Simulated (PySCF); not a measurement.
# What settings do to a single point of La(NC)3

The sound run of La(NC)3 (singlet) uses PySCF 2.14.0, RKS r2SCAN, La def2-SVP with ECP46, N def2-SVP, C def2-SVP; non-relativistic Hamiltonian with scalar-relativistic core potentials where named; density fitting; no spin-orbit coupling, grid (50, 194), threshold 1e-8 Eh and 55 cycles, at the relaxed geometry:

```xyz
7

La    0.0000    0.0000    0.0000
N     2.3549    0.0000    0.0000
C     3.5452    0.0000    0.0000
N    -1.1774    2.0394    0.0000
C    -1.7726    3.0703    0.0000
N    -1.1775   -2.0394    0.0000
C    -1.7726   -3.0702    0.0000
```

There La1 has a Mulliken charge of 1.39 e and the dipole about the centre of mass is 0.00 D. Each run below changes one thing and starts from free metal ions and neutral atoms unless it says otherwise; with 55 cycles, smearing, a level shift and second-order steps follow where DIIS fails, and their cycles count. Energy shifts count from the sound run. On f atoms grids over 110 angular points are at least (60, 302).

```
                             change    outcome  cycles  energy shift (eV)  largest force component (eV/Å)  charge on La1 (e)  dipole about the centre of mass (D)
spin (2S) set to 3, limit 61 cycles    refused       –                  –                               –                  –                                    –
                    threshold 0.001  converged       5             0.0048                            0.06               1.37                                 0.00
```

Question: One further run converged with energy shift (eV) 3.61, largest force component (eV/Å) 9.53, charge on La1 (e) 1.53, dipole about the centre of mass (D) 0.00. Which change was it?
A. start from a density of up to 30 smeared cycles (not counted)
B. all coordinates × 1.12
C. N2 put 1.1 Å from La1, limit 70 cycles

Answer: B.

Question: And the other changes listed?

Answer: 
| change | outcome | cycles | energy shift (eV) | largest force component (eV/Å) | charge on La1 (e) | dipole about the centre of mass (D) |
| --- | --- | --- | --- | --- | --- | --- |
| start from a density of up to 30 smeared cycles (not counted) | converged | 7 | 0.0000 | 0.01 | 1.39 | 0.00 |
| N2 put 1.1 Å from La1, limit 70 cycles | not converged | 70 | – | – | – | – |

Forces carry noise of the integration grid, about 0.01 to 0.03 eV/Å.

No frequency check is given that shows the relaxed geometry to be a minimum.

Cost: 6 of the runs behind this (PySCF; inputs of 7 atoms; 1 unconverged or failed) lasted 4.7 to 33 s of wall time each (median 14 s), on 2 threads of Intel Xeon 6975P-C (Granite Rapids). The hosts were shared with other jobs.
